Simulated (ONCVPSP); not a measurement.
**Building the ONCV potential for Re (Z = 75) (LDA (Perdew-Wang 92), scalar-relativistic).**

ONCVPSP 4.0.1 was run on this input:

```
# ATOM AND REFERENCE CONFIGURATION
# atsym  z   nc   nv     iexc    psfile
  Re 75.00   11    3  -001012      upf
#
#   n    l    f
    1    0    2.00
    2    0    2.00
    2    1    6.00
    3    0    2.00
    3    1    6.00
    3    2   10.00
    4    0    2.00
    4    1    6.00
    4    2   10.00
    4    3   14.00
    5    0    2.00
    5    1    6.00
    5    2    5.00
    6    0    2.00
#
# PSEUDOPOTENTIAL AND OPTIMIZATION
# lmax
    2
#
#   l,   rc,      ep,       ncon, nbas, qcut
    0    2.00    0.00    5    9    3.80
    1    1.70    0.00    5    8    6.70
    2    2.75    0.00    3    8    5.00
#
# LOCAL POTENTIAL
# lloc, lpopt,  rc(5),   dvloc0
    4    3    1.25    2.00
#
# VANDERBILT-KLEINMAN-BYLANDER PROJECTORs
# l, nproj, debl
    0    2    1.70
    1    2    3.60
    2    1    2.10
#
# MODEL CORE CHARGE
# icmod, fcfact, rcfact
    3    5.75    1.35
#
# LOG DERIVATIVE ANALYSIS
# epsh1, epsh2, depsh
   -3.00    5.00    0.02
#
# OUTPUT GRID
# rlmax, drl
    6.00    0.01
#
# TEST CONFIGURATIONS
# ncnf
    4
# nvcnf
#   n    l    f
    3
    5    1    6.00
    5    2    5.00
    6    0    1.00
#
    3
    5    1    6.00
    5    2    5.00
    6    0    0.00
#
    3
    5    1    6.00
    5    2    4.00
    6    0    0.00
#
    3
    5    1    6.00
    5    2    6.00
    6    0    1.00
#
```

Command:

```bash
oncvpsp.x < Re.dat > Re.out
```

Output (shortened: citation, most of the input echo, consistency checks and plot data are left out):

```
ONCVPSP  (Optimized Norm-Conservinng Vanderbilt PSeudopotential)
scalar-relativistic version 4.0.1

#   n    l    f        energy (Ha)
    1    0    2.00    -2.6315399E+03
    2    0    2.00    -4.5630291E+02
    2    1    6.00    -3.9834090E+02
    3    0    2.00    -1.0562502E+02
    3    1    6.00    -8.8537637E+01
    3    2   10.00    -6.9139368E+01
    4    0    2.00    -2.2017521E+01
    4    1    6.00    -1.6410783E+01
    4    2   10.00    -9.3774643E+00
    4    3   14.00    -1.5652991E+00
    5    0    2.00    -3.1423673E+00
    5    1    6.00    -1.7349986E+00
    5    2    5.00    -2.0471244E-01
    6    0    2.00    -2.2617256E-01

Reference configufation results
  iterations    27
  all-electron total energy (Ha)   -1.66826024D+04

Begin loop to  construct optimized pseudo wave functions
and semi-local pseudopoentials for all angular momenta

   Wellstate for l =  0  n =  7
     eigenvalue =   1.4738
     asymptotic potential =   1.9738
     half-point radius =  3.3228

Calculating optimized projector #   1

 for l=   0

    Fraction of norm inside rc  0.146409
    Optimizing pswf for qcut=   3.79 a_B^-1,  ecut=   7.20 Ha

optimize: ERROR ps0norm > uunorm, code will stop
```

The run stopped because the continuity conditions at rc already need more norm inside rc than the all-electron wave has, so norm conservation cannot be met.

The run took about 0.38 s on one core of a shared server CPU.
